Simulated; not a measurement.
Reactions of H4OSi2 (`[SiH]O[SiH3]`).

Isolated molecules relaxed with PBE0-D4/def2-TZVP; ΔE leaves out vibrations. CBS: MP2 limit from def2 TZ/QZ plus the TZ coupled-cluster correction, frozen cores. This one scheme is used for every species, atoms too. Functionals use def2-TZVPP. No spin–orbit coupling; open shells (•) take unrestricted orbitals. Spin–orbit coupling would lower the free atoms: a little for O, Si. def2 core potentials past Kr. Bonds to Br, Cd, In are less sure, by a few kJ/mol each and by 10 to 20 or more in all where they break to atoms, as the def2 sets lack core-valence functions. Scalar relativity is left out up to krypton. One conformer a species, not always the lowest.

```csv
reaction,CCSD(T)/CBS(def2) (kJ/mol)
`[SiH]O[SiH3]` + `CBS` → `CBS[SiH3]` + `O[SiH]`,42
`[SiH]O[SiH3]` + `[CH3][In]([NH2])[OH]` → `[CH3][In]([NH2])[O][SiH3]` + `O[SiH]`,?
`[SiH]O[SiH3]` + H–F → `F[SiH]` + silanol,-12
`[SiH]O[SiH3]` + `[NH2][Cd][OH]` → `[NH2][Cd][O][SiH3]` + `O[SiH]`,?
`[SiH]O[SiH3]` + H₂S → `[SiH]S` + silanol,18
`[SiH]O[SiH3]` → 4 H• + O• + 2 Si•,2257
`[SiH]O[SiH3]` + dimethylamine → `CN(C)[SiH]` + silanol,8
`[SiH]O[SiH3]` + HBr → `[SiH]Br` + silanol,?
`[SiH]O[SiH3]` + `O[SiH2]N[SiH3]` → `[SiH3]N[SiH2]O[SiH3]` + `O[SiH]`,-12
`[SiH]O[SiH3]` + `O[Si](Cl)(Cl)Cl` → `[SiH3]O[Si](Cl)(Cl)Cl` + `O[SiH]`,-12
```

(1) Fill in the missing values. (An estimate is asked.)

Largest T1 diagnostic: 0.016, for `[SiH]S`.

Answers

(1) Computed: `[SiH]O[SiH3]` + `[CH3][In]([NH2])[OH]` → `[CH3][In]([NH2])[O][SiH3]` + `O[SiH]`: -18.9 kJ/mol; `[SiH]O[SiH3]` + `[NH2][Cd][OH]` → `[NH2][Cd][O][SiH3]` + `O[SiH]`: -14.8 kJ/mol; `[SiH]O[SiH3]` + HBr → `[SiH]Br` + silanol: +10.5 kJ/mol.

Wall-clock times of runs on species here (2 to 14 atoms): PBE0-D4/def2-TZVPP single point (21 runs), 0.15 to 6 s each on 2 to 4 threads, plus one NVIDIA H100 GPU for 3 of the runs; PBE0-D4/def2-TZVP vibrational analysis (18 runs), 1.2 s to 3.4 min each on 2 to 4 threads, plus one NVIDIA H100 GPU for one of the runs. They ran on various AMD EPYC, Arm Neoverse and Intel Xeon processors (where recorded). Some hosts and some GPUs were shared, so the times are rough. The program was a development build.
